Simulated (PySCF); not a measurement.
A side-by-side comparison of computed properties.

First species: C3H6Se.
InChI=1S/C3H6Se/c1-3-4-2/h3H,1H2,2H3

Second species: C₃H₆Se.
Geometry (PBE0-D3(BJ)/def2-SVP, Å), atoms numbered from 1 in this order:
```
atom  x, y, z in Å
C1    -0.0948    0.5368   -0.4640
C2     1.1960   -0.1176    0.0422
Se3    0.2070   -1.7337    0.6103
C4    -1.1153   -0.2905    0.3263
H5    -0.1573    1.6270   -0.3086
H6    -0.2128    0.3441   -1.5409
H7     1.9801   -0.3002   -0.7048
H8     1.6327    0.3848    0.9175
H9    -1.3972    0.1582    1.2898
H10   -2.0208   -0.5995   -0.2129
```

Levels: B3LYP/def2-SVPD for dipole moment, HOMO energy, LUMO energy, HOMO–LUMO gap, static isotropic polarisability and electronic spatial extent ⟨r²⟩ about the centre of nuclear charge; TDDFT B3LYP/def2-SVPD for lowest singlet excitation; TDA B3LYP/def2-SVPD for lowest triplet excitation (Tamm–Dancoff); ΔSCF B3LYP/def2-SVPD for vertical ionisation energy; PBE0-D3(BJ)/def2-SVP for rotational constant A and rotational constant C. Geometries: PBE0-D3(BJ)/def2-SVP. Each structure is a single optimised conformer of the isolated species, non-relativistic unless stated; the electronic structure was computed with PySCF and density fitting.

Dipoles, sizes and rotational constants follow the conformer. The torsions of the flexible species, by atom-mapped SMILES:
- `[CH2:1]=[CH:2][Se:3][CH3:4]`: C1–C2–Se3–C4 -1°

**Question.** Which of the two has the higher ⟨r²⟩, and by how much?

**Answer.** The first: 492 bohr² against 426 bohr², a difference of 66 bohr².

**Question.** Which has the higher HOMO–LUMO gap?

**Answer.** The first: 5.66 eV against 5.02 eV, a difference of 0.64 eV.

**Question.** Which of the two has the higher S1 energy, and by how much?

**Answer.** The first: 4.60 eV against 3.76 eV, a difference of 0.84 eV.

**Question.** Which has the higher rotational constant C?

**Answer.** The second: 3.174 GHz against 2.607 GHz, a difference of 0.567 GHz.

**Question.** Which of the two has the higher LUMO energy, and by how much?

**Answer.** The first: -0.21 eV against -0.83 eV, a difference of 0.62 eV.

**Question.** Which has the higher dipole moment?

**Answer.** The second: 1.81 D against 1.05 D, a difference of 0.76 D.

**Question.** Which of the two has the higher T1 energy, and by how much?

**Answer.** The first: 3.78 eV against 3.32 eV, a difference of 0.46 eV.

**Question.** Which has the higher vertical ionisation energy?

**Answer.** The second: 8.32 eV against 8.14 eV, a difference of 0.18 eV.

On the first: No computed singlet falls in the visible range (750 to 380 nm, 1.65 to 3.26 eV); S1 lies 1.34 eV above its blue end. The 10 singlets span 4.60 to 7.36 eV, and their oscillator strengths add up to 0.30. Relativistic effects, spin–orbit coupling among them, are left out although an element past zinc is present.

On the second: In wavenumbers S1 is 30300 cm⁻¹ (1 eV = 8065.54 cm⁻¹). S1 lies 1.26 eV below the HOMO–LUMO gap; its leading configuration is HOMO→LUMO, weight 0.99. Relativistic effects, spin–orbit coupling among them, are left out although an element past zinc is present.

Wall time of the runs with 10 atoms in the input: TDDFT B3LYP/def2-SVPD (2 runs), 25 to 41 s each; PBE0-D3(BJ)/def2-SVP geometry optimisation (2 runs), 21 to 68 s each. They ran on one thread of Arm Neoverse V2 (where recorded). The times give a sense of scale, and aren't a controlled comparison. Some hosts were shared with other jobs.
